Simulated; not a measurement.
Reactions of CH2ClNOSn, SMILES `O=C=[N][SnH2][Cl]`.

Calculated with an electronic-structure code (gas phase, PBE0-D4/def2-TZVP geometries, no zero-point term in ΔE). CBS: MP2 limit from def2 TZ/QZ plus the TZ coupled-cluster correction, frozen cores. This one scheme is used for every species, atoms too. Open shells (•) are unrestricted, without spin–orbit coupling. Spin–orbit coupling would lower the free atoms: a little for C, Cl, O; strongly for Sn. Elements past krypton have def2 core potentials. For Br, I, Se, Sn outer-core shells are correlated without core-valence functions, so the limit isn't a true one: a few kJ/mol of doubt a bond, and 10 to 20 or more in all where bonds break to atoms. Scalar relativity is left out up to krypton. Each species was taken in one conformer, which may not be the lowest.

Task: Order these by ΔE at CCSD(T)/CBS, lowest first. (Best estimate.)
A. `O=C=[N][SnH2][Cl]` + HI → `[Cl][SnH2][I]` + `N=C=O`
B. `O=C=[N][SnH2][Cl]` + H₂ → `O=C=[N][SnH3]` + HCl
C. `O=C=[N][SnH2][Cl]` + HBr → `[Cl][SnH2][Br]` + `N=C=O`
D. `O=C=[N][SnH2][Cl]` + H₂ → `[Cl][SnH3]` + `N=C=O`
E. `O=C=[N][SnH2][Cl]` → Cl• + `O=C=[N][SnH2]`•
F. `O=C=[N][SnH2][Cl]` → C• + Cl• + 2 H• + N• + O• + Sn•
G. `O=C=[N][SnH2][Cl]` + NH₃ → `[NH2][SnH2][Cl]` + `N=C=O`
H. `O=C=[N][SnH2][Cl]` + `C[SeH]` → `C[Se][SnH2][Cl]` + `N=C=O`

Result: A (-15.5 kcal/mol), C (-13.2 kcal/mol), H (-8.5 kcal/mol), D (+8.3 kcal/mol), G (+11.0 kcal/mol), B (+18.2 kcal/mol), E (+96.5 kcal/mol), F (+610.0 kcal/mol).

Largest T1 diagnostic: 0.018, for `N=C=O`.

Wall times of runs on species here (2 to 9 atoms): PBE0-D4/def2-TZVP relaxation (15 runs), 0.15 to 36 s each; PBE0-D4/def2-TZVP vibrational analysis (14 runs), 0.15 s to 2.9 min each. They ran on 2 to 4 threads of various AMD EPYC, Arm Neoverse and Intel Xeon processors (where recorded). Some hosts were shared, and the program was a development build.
